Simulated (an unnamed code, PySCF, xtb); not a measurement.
Energy difference R1 + R2 + R3 → P1, each structure at its B3LYP-D3(BJ)/def2-TZVP stationary point, reached from a drawn start (curvature not checked).
R1: H4O4Si (SMILES O[Si](O)(O)O), charge 0, multiplicity 1.
R2, HF (SMILES F) (charge 0, multiplicity 1):
```xyz
2

F      0.0000     0.0000     0.4622
H      0.0000     0.0000    -0.4622
```
R3, H2O (SMILES O) (charge 0, multiplicity 1):
```xyz
3

O      0.000     0.000     0.390
H      0.000     0.765    -0.195
H      0.000    -0.765    -0.195
```
P1, FH7O5Si (SMILES F.O.O[Si](O)(O)O) (charge 0, multiplicity 1):
```xyz
14

O     -0.151     1.338    -0.204
Si    -1.207     0.076     0.065
O     -2.592     0.803     0.537
O     -1.285    -0.734    -1.348
O     -0.733    -0.940     1.226
H     -0.300     2.111     0.349
H     -3.202     0.286     1.070
H     -1.406    -0.229    -2.156
H      0.078    -1.460     1.084
F      1.758    -1.901     0.594
H      2.064    -1.116     0.114
O      2.353     0.236    -0.594
H      1.542     0.781    -0.510
H      3.081     0.748    -0.227
```

```csv
level,reaction energy (kcal/mol),"minus MP2/CBS(aug-cc-pV(T+d)Z, aug-cc-pV(Q+d)Z) + ΔCCSD(T)/aug-cc-pV(D+d)Z"
GFN2-xTB,-21.88,-1.33
HF/aug-cc-pV(T+d)Z,-12.22,8.33
PBE/def2-TZVPPD,-21.07,-0.52
BLYP/def2-TZVPPD,-17.66,2.89
BLYP-D3(BJ)/def2-TZVPPD,-21.68,-1.13
r2SCAN/def2-TZVPPD,-22.04,-1.49
r2SCAN-D4/def2-TZVPPD,-22.74,-2.19
B3LYP-D3(BJ)/def2-TZVPPD,-22.04,-1.50
PBE0/def2-TZVPPD,-20.21,0.33
PBE0-D3(BJ)/def2-TZVPPD,-22.11,-1.56
BHLYP-D4/def2-TZVPPD,-21.65,-1.10
M06-2X/def2-TZVPPD,-21.43,-0.88
CAM-B3LYP-D3(BJ)/def2-TZVPPD,-23.28,-2.73
wB97X-V/def2-TZVPPD,-20.75,-0.20
B2PLYP/def2-TZVPPD,-19.55,1.00
B2PLYP-D4/def2-TZVPPD,-21.07,-0.52
SCS-MP2/aug-cc-pV(T+d)Z,-19.07,1.48
SCS-MP2/aug-cc-pV(Q+d)Z,-18.48,2.07
CCSD(T)/aug-cc-pV(D+d)Z,-21.71,-1.16
"MP2/CBS(aug-cc-pV(T+d)Z, aug-cc-pV(Q+d)Z) + ΔCCSD(T)/aug-cc-pV(D+d)Z",-20.55,0.00
```

 The comparison column counts from a level with limits of its own.

P less R. No zero-point or thermal terms. One arrangement of each flexible species, with no search for the lowest. No counterpoise correction.

Frozen-core correlation throughout. CBS: X⁻³ extrapolation of the correlation energy, Hartree–Fock from the larger set.

Run with the unnamed code; PySCF for M06-2X and the D3/D4 terms; xtb for the GFN methods. Each number belongs to the level named beside it.
